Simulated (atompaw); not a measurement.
# Logarithmic derivatives: lawrencium (Lr), PAW (atompaw)

atompaw 4.2.0.5 input, output lines left out:

```
Lr 103
LDA-PW scalarrelativistic loggrid 2001 logderivrange -8 5 326
7 7 6 5 0 0
7 0 1.5
7 1 1.5
6 2 0
0 0 0
c
c
c
c
c
v
v
c
c
c
c
v
v
c
c
c
v
c
v
3
3.00 2.45 2.25 2.55
n
n
y
0.6
n
y
1.9
n
bloechl sinc
4 -0.5 ultrasoft
```

The phase is arctan(r·u′/u) with u = r·R(r), unwrapped; energies in Ry, scanned from -8 to 5 Ry. A pole is an energy at which the radial function vanishes at the test radius. The pseudo phase is shifted by a multiple of π to meet the all-electron one at the reference energy, and phase errors are pseudo minus all-electron; the curves can meet again beyond the range given. Levels narrower than the energy grid can be missing from the lists of poles.

Q: For each channel, where are the poles, and over which energies does the pseudopotential scatter like the atom?

A:

| channel | radius (bohr) | reference energy (Ry) | poles, all-electron | poles, pseudo | unbroken range about the reference energy with phases within 0.05 rad | phase error 1 Ry above the reference energy (rad) |
| --- | --- | --- | --- | --- | --- | --- |
| s | 3.02 | -0.54 | -5.50, 1.14 | -5.50, 1.04 | below 2.1 | -0.006 |
| p | 3.02 | -0.17 | -2.38, 3.03 | -2.38, 2.88 | below 4.2 | -0.008 |
| d | 3.02 | -0.29 | 0.39 | 0.39 | the whole range | +0.000 |
| f | 3.02 | -1.13 | -1.11, 3.29 | -1.11, 3.37 | below 4.6 | +0.005 |

Phases in the s channel:

```csv
E (Ry),all-electron,pseudo
-8.00,1.445,1.444
-7.76,1.442,1.442
-7.52,1.440,1.440
-7.28,1.437,1.437
-7.04,1.434,1.434
-6.80,1.431,1.431
-6.56,1.428,1.428
-6.32,1.424,1.424
-6.08,1.419,1.419
-5.84,1.413,1.412
-5.60,1.389,1.388
-5.36,-1.716,-1.716
-5.12,-1.729,-1.730
-4.88,-1.736,-1.737
-4.64,-1.743,-1.744
-4.40,-1.750,-1.750
-4.16,-1.757,-1.758
-3.92,-1.765,-1.766
-3.68,-1.774,-1.775
-3.44,-1.785,-1.786
-3.20,-1.797,-1.798
-2.96,-1.811,-1.812
-2.72,-1.828,-1.829
-2.48,-1.848,-1.850
-2.24,-1.875,-1.876
-2.00,-1.909,-1.910
-1.76,-1.956,-1.958
-1.52,-2.025,-2.027
-1.28,-2.135,-2.137
-1.04,-2.334,-2.336
-0.80,-2.744,-2.746
-0.56,-3.464,-3.464
-0.32,-4.048,-4.049
-0.08,-4.334,-4.337
0.16,-4.482,-4.487
0.40,-4.571,-4.577
0.64,-4.631,-4.639
0.88,-4.675,-4.686
1.12,-4.710,-4.724
1.36,-4.740,-4.758
1.60,-4.767,-4.791
1.84,-4.792,-4.825
2.08,-4.817,-4.864
2.32,-4.844,-4.914
2.56,-4.873,-4.985
2.80,-4.907,-5.106
3.04,-4.950,-5.366
3.28,-5.006,-6.099
3.52,-5.087,-7.077
3.76,-5.214,-7.457
4.00,-5.442,-7.612
4.24,-5.892,-7.694
4.48,-6.582,-7.747
4.72,-7.097,-7.785
4.96,-7.359,-7.814
```

The atompaw run behind this needed 25 s of wall time on one thread (processor not recorded).
